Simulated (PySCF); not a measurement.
FOS, charge -1, singlet, geometry from GFN2-xTB (a state made from the parent by changing its charge) (in this run its highest filled SCF level lies above zero, so its values depend strongly on the basis, on diffuse functions most of all); PBE/def2-SVPD in PySCF.

Here is a job for PySCF.
```python
from pyscf import gto, scf, dft

mol = gto.M(
    atom='''
O    -1.27463780   -0.53638971    0.03060707
S    -0.16339039    0.49202340    0.00116830
F     1.42348318   -0.39791743   -0.02928327
''',
    basis='def2-svpd',
    charge=-1,
    verbose=4,
)

mf = dft.RKS(mol)
mf.xc = 'pbe'
mf.grids.atom_grid = (99, 590)
mf.grids.prune = None
mf.kernel()
```

What the program printed (banner, timings and long lists left out):

```
PySCF version 2.14.0

[INPUT] verbose = 4
[INPUT] num. atoms = 3
[INPUT] num. electrons = 34
[INPUT] charge = -1
[INPUT] spin (= nelec alpha-beta = 2S) = 0
[INPUT] symmetry False subgroup None
[INPUT] Mole.unit = angstrom
[INPUT] Symbol           X                Y                Z      unit          X                Y                Z       unit  Magmom
[INPUT]  1 O     -1.274637800000  -0.536389710000   0.030607070000 AA   -2.408716350018  -1.013629647935   0.057838979775 Bohr   0.0
[INPUT]  2 S     -0.163390390000   0.492023400000   0.001168300000 AA   -0.308763088486   0.929789472877   0.002207767031 Bohr   0.0
[INPUT]  3 F      1.423483180000  -0.397917430000  -0.029283270000 AA    2.689993353125  -0.751954962891  -0.055337360332 Bohr   0.0

nuclear repulsion = 100.703875367207
number of shells = 29
number of NR pGTOs = 111
number of NR cGTOs = 73
basis = def2-svpd
ecp = {}

******** <class 'pyscf.dft.rks.RKS'> ********
method = RKS
initial guess = minao
damping factor = 0
level_shift factor = 0
DIIS = <class 'pyscf.scf.diis.CDIIS'>
diis_start_cycle = 1
diis_space = 8
diis_damp = 0
SCF conv_tol = 1e-09
SCF conv_tol_grad = None
SCF max_cycles = 50
direct_scf = True
direct_scf_tol = 1e-13
XC library pyscf.dft.libxc version 7.1.2
    S. Lehtola, C. Steigemann, M. J. T. Oliveira, and M. A. L. Marques,  SoftwareX 7, 1–5 (2018)
XC functionals = pbe
    J. P. Perdew, K. Burke, and M. Ernzerhof,  Phys. Rev. Lett. 77, 3865 (1996)
    J. P. Perdew, K. Burke, and M. Ernzerhof,  Phys. Rev. Lett. 78, 1396 (1997)
    J. P. Perdew, K. Burke, and M. Ernzerhof,  Phys. Rev. Lett. 77, 3865 (1996)
    J. P. Perdew, K. Burke, and M. Ernzerhof,  Phys. Rev. Lett. 78, 1396 (1997)
radial grids:
    Treutler-Ahlrichs [JCP 102, 346 (1995); DOI:10.1063/1.469408] (M4) radial grids

becke partition: Becke, JCP 88, 2547 (1988); DOI:10.1063/1.454033
pruning grids: None
grids dens level: 3
symmetrized grids: False
atomic radii adjust function: <function treutler_atomic_radii_adjust>
User specified grid scheme (99, 590)
small_rho_cutoff = 0
Set gradient conv threshold to 3.16228e-05
Initial guess from minao.
tot grids = 175232
init E= -572.842867969397
  HOMO = -0.212650997947469  LUMO = -0.129585816172845  gap/eV = 2.26032
cycle= 1 E= -572.49989708007  delta_E= 0.343  |g|= 0.959  |ddm|= 2.02
  HOMO = 0.16941250391055  LUMO = 0.197370073315973  gap/eV = 0.76076
cycle= 2 E= -568.799995516568  delta_E=  3.7  |g|=  3.3  |ddm|= 7.78
  HOMO = 0.0410883969512201  LUMO = 0.118298186682138  gap/eV = 2.10099
cycle= 3 E= -572.53490786649  delta_E= -3.73  |g|= 0.866  |ddm|= 7.74
  HOMO = 0.0615998797475292  LUMO = 0.112926981995762  gap/eV = 1.39668
cycle= 4 E= -572.667418812417  delta_E= -0.133  |g|= 0.367  |ddm|= 0.851
  HOMO = 0.0724514235432889  LUMO = 0.126009383006949  gap/eV = 1.45739
cycle= 5 E= -572.691895989531  delta_E= -0.0245  |g|= 0.0826  |ddm|= 0.351
  HOMO = 0.0684335525188042  LUMO = 0.122170968859736  gap/eV = 1.46227
cycle= 6 E= -572.693783216203  delta_E= -0.00189  |g|= 0.0233  |ddm|= 0.11
  HOMO = 0.0700979757403126  LUMO = 0.123997554648406  gap/eV = 1.46668
cycle= 7 E= -572.69390833286  delta_E= -0.000125  |g|= 0.00756  |ddm|= 0.037
  HOMO = 0.0684644016633986  LUMO = 0.122635554286656  gap/eV = 1.47407
cycle= 8 E= -572.693925419172  delta_E= -1.71e-05  |g|= 0.002  |ddm|= 0.0183
  HOMO = 0.0685954465729219  LUMO = 0.122716165607276  gap/eV = 1.47270
cycle= 9 E= -572.693926452303  delta_E= -1.03e-06  |g|= 0.00047  |ddm|= 0.0031
  HOMO = 0.0685510771532014  LUMO = 0.122678187371211  gap/eV = 1.47287
cycle= 10 E= -572.69392650537  delta_E= -5.31e-08  |g|= 0.000227  |ddm|= 0.000585
  HOMO = 0.0685487089382959  LUMO = 0.122681060374816  gap/eV = 1.47302
cycle= 11 E= -572.693926517313  delta_E= -1.19e-08  |g|= 2.43e-05  |ddm|= 0.000191
  HOMO = 0.0685488044652218  LUMO = 0.122681681299464  gap/eV = 1.47303
cycle= 12 E= -572.693926517444  delta_E= -1.31e-10  |g|= 2.63e-06  |ddm|= 2.18e-05
  HOMO = 0.0685495139832204  LUMO = 0.122682219808058  gap/eV = 1.47303
Extra cycle  E= -572.69392651744  delta_E= 3.41e-12  |g|= 6.44e-06  |ddm|= 7.76e-06
converged SCF energy = -572.69392651744
```
